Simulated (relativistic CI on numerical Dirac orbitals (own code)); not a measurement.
# Slater and spin-orbit integrals, Rg XCV

Computed by Dirac-Coulomb-Breit CI, orbitals from a KLI potential per configuration, model QED (radiative potential, 1s self-energy scaled to tabulated hydrogen-like ionisation energies up to Z = 110 and extrapolated), unscaled Slater integrals (own radial code, finite nucleus).

Slater integrals F^k, G^k are unscaled and averaged over j, outside the closed core [Ne]; ζ comes from projecting the Hamiltonian with its Breit term on Σ l·s of the shell.

- 3s2.3p5: ζ(3p) = 1.5063e+07 cm⁻¹; <r>(3p) = 0.1083, <r^2>(3p) = 0.01382 (bohr units).
- 3s2.3p4.3d: F^2(3p,3p) = 861910, ζ(3p) = 1.5064e+07, F^2(3p,3d) = 887230, G^1(3p,3d) = 937940, G^3(3p,3d) = 624050, ζ(3d) = 1.6449e+06 cm⁻¹; <r>(3p) = 0.1083, <r^2>(3p) = 0.01382, <r>(3d) = 0.1003, <r^2>(3d) = 0.01163 (bohr units).
- 3s.3p5.3d: G^1(3s,3p) = 1.131e+06, ζ(3p) = 1.5069e+07, G^2(3s,3d) = 803880, F^2(3p,3d) = 887140, G^1(3p,3d) = 937830, G^3(3p,3d) = 623970, ζ(3d) = 1.6509e+06 cm⁻¹; <r>(3s) = 0.1034, <r^2>(3s) = 0.01239, <r>(3p) = 0.1083, <r^2>(3p) = 0.01383, <r>(3d) = 0.1003, <r^2>(3d) = 0.01163 (bohr units).

Averages of the first 10 configurations, taken without configuration mixing, which lowers the lowest level and can move excited configurations by several eV; other configurations of the list can lie among them:

```csv
Configuration,Parity,States,Average energy above the lowest level (eV)
3s2.3p5,odd,6,935.4
3s2.3p4.3d,even,150,2597.6
3s.3p6,even,2,3211.7
3s.3p5.3d,odd,120,4856.6
3s.3p4.3d2,even,1350,6516.3
3p6.3d,even,10,7156.2
3s2.3p4.4s,even,30,7568.1
3s2.3p3.3d.4p,even,1200,10122.1
3s2.3p4.4p,odd,90,8459.5
3s.3p4.3d.4s,even,600,11481.2
```

The run behind this took 1.2 s of wall time on one thread of Arm Neoverse V2. The host was shared with other jobs, which can slow a run.
